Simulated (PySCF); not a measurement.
Delta-SCF ions had no search for a lower state. 

C3H6Si, SMILES `[SiH2]=C1CC1` (charge 0, multiplicity 1)

All values below come from PBE-D3(BJ)/def2-TZVP in PySCF.

```
Quantity                                                                      Value
-------------------------------------------  --------------------------------------
HOMO                                                                       -5.20 eV
dipole moment                                                                0.13 D
HOMO–LUMO gap                                                               3.25 eV
LUMO                                                                       -1.95 eV
S1 excitation (TDA)                                                         5.09 eV
S1 oscillator strength                                                        0.448
brightest of the four lowest singlets (TDA)                                 5.09 eV
T1 excitation (TDA)                                                         2.43 eV
S1–T1 gap (TDA)                                                             2.66 eV
vertical ionisation energy (Delta-SCF)                                      8.12 eV
total energy                                                           -407.0653 Ha
cost                                         about 80 core-seconds (a rough figure)
```

```xyz
10

Si     1.4118    -0.6872    -1.0963
C      0.1583    -0.0773    -0.1229
C     -1.2916     0.0944     0.1255
C     -0.2682     0.6649     1.0857
H      1.1374    -1.4443    -2.3457
H      2.8430    -0.4932    -0.7452
H     -1.8690    -0.7773     0.4448
H     -1.8470     0.7894    -0.5097
H     -0.1264     1.7487     1.1047
H     -0.1483     0.1819     2.0591
```
